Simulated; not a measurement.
A set of 12 reactions (substitution), with CCSD(T)/CBS values in kJ/mol:

```tsv
reaction	ΔE
`F[SiH2]C[SiH3]` + `[OH][AlH][SiH3]` → `[SiH3]C[O][AlH][SiH3]` + `F[SiH3]`	130.3
`CC[O][AlH][I]` + `[NH2][SnH3]` → `CC[NH][SnH3]` + `[OH][AlH][I]`	-11.6
`C[B](C)[ZnH]` + `[SH][Cd][Cl]` → `C[S][Cd][Cl]` + `C[BH][ZnH]`	72.4
`CC([SiH3])=C=N` + `[OH][Hf]([Cl])([Cl])[Cl]` → `C[O][Hf]([Cl])([Cl])[Cl]` + `N=C=C[SiH3]`	39.1
`C=C=C[SiH2][SiH3]` + `C=N` → `C=C=CN=C` + `[SiH3][SiH3]`	53.3
`CCC(=O)O` + `[F][AlH][SH]` → `C[S][AlH][F]` + `CC(=O)O`	22.0
`C[SiH2]C(F)F` + `BCO` → `BCOC(F)F` + `C[SiH3]`	-14.1
`CC[CH2][SnH3]` + NH₃ → `N[CH2][SnH3]` + `CC`	51.1
`CC(C)[SiH]` + `[SH][InH2]` → `C[S][InH2]` + `CC[SiH]`	17.8
`C[CH](C)[Sn][OH]` + `NC(O)O` → `CNC(O)O` + `C[CH2][Sn][OH]`	32.1
`B[SiH](F)CC=N` + HCl → `N=CCCl` + `B[SiH2]F`	69.9
`CCC` + `C=CC(=O)O` → `C=CC(=O)OCC` + CH₄	20.4
```

Computed with an electronic-structure code on PBE0-D4/def2-TZVP structures; ΔE is electronic, products minus reactants. CCSD(T)/CBS adds triple-zeta CCSD(T) − MP2 to the extrapolated MP2 energy (def2 sets, frozen cores). This one scheme is used for every species. DFT in def2-TZVPP. B3LYP here is the variant with VWN-RPA as its local correlation; programs differ in this. Elements past krypton have def2 core potentials. For Cd, Hf, I, In, Sn outer-core shells are correlated without core-valence functions, which leaves a few kJ/mol of doubt a bond. Scalar relativity is left out up to krypton. One conformer a species, not always the lowest. Close contacts that the SMILES don't draw, and that count in the energies: O···B 1.68 Å in `BCO`.

Give the mean, mean absolute and largest difference (level minus CCSD(T)/CBS, kJ/mol) for: PBE-D4, PBE0-D4, ωB97X-V, ωB97M-V, PBE, B3LYP, HF/def2-TZVPP, MP2/def2-TZVPP, SCS-MP2/def2-TZVPP, CCSD/def2-TZVPP, CCSD(T)/def2-TZVPP, MP2/def2-QZVPP, SCS-MP2/def2-QZVPP, HF/CBS(def2). (An estimate is asked.)

The calculation gave: 
| level | mean | mean absolute | largest |
| --- | --- | --- | --- |
| PBE-D4 | -1.8 | 5.6 | -11.1 |
| PBE0-D4 | -0.9 | 3.4 | 9.6 |
| ωB97X-V | -3.1 | 4.7 | -8.0 |
| ωB97M-V | -0.4 | 2.7 | 6.3 |
| PBE | -2.8 | 6.4 | -13.7 |
| B3LYP | -6.3 | 7.6 | -14.1 |
| HF/def2-TZVPP | -10.1 | 12.5 | -49.2 |
| MP2/def2-TZVPP | 2.2 | 2.5 | 8.9 |
| SCS-MP2/def2-TZVPP | -1.4 | 2.1 | -5.0 |
| CCSD/def2-TZVPP | -1.3 | 2.9 | -10.0 |
| CCSD(T)/def2-TZVPP | -0.8 | 2.4 | -4.9 |
| MP2/def2-QZVPP | 2.6 | 3.2 | 6.9 |
| SCS-MP2/def2-QZVPP | -1.0 | 1.4 | -3.9 |
| HF/CBS(def2) | -10.2 | 12.6 | -49.4 |

The largest T1 diagnostic in the set is 0.016, for `C[CH2][Sn][OH]` (customary mark 0.02).

CCSD(T)/CBS is a level of theory with its own doubt, and the functionals carry their triple-zeta basis error, so these figures describe this set and don't rank the functionals.

Wall times of runs on species here (2 to 15 atoms): PBE-D4/def2-TZVPP single point (48 runs), 0.25 to 10 s each on 2 to 8 threads, plus one NVIDIA H100 GPU for one of the runs; B97M-V/def2-TZVPP single point (39 runs), 0.7 to 28 s each on 2 to 8 threads; MP2/def2-QZVPP single point (34 runs), 4.7 to 51 s each on 2 to 8 threads, plus one NVIDIA H100 GPU for 2 of the runs; PBE0-D4/def2-TZVP vibrational analysis (38 runs), 1.5 s to 3.9 min each on 2 to 8 threads, plus one NVIDIA H100 GPU for one of the runs. They ran on various AMD EPYC, Arm Neoverse and Intel Xeon processors (where recorded). Some hosts and some GPUs were shared with other jobs. The program was a development build.
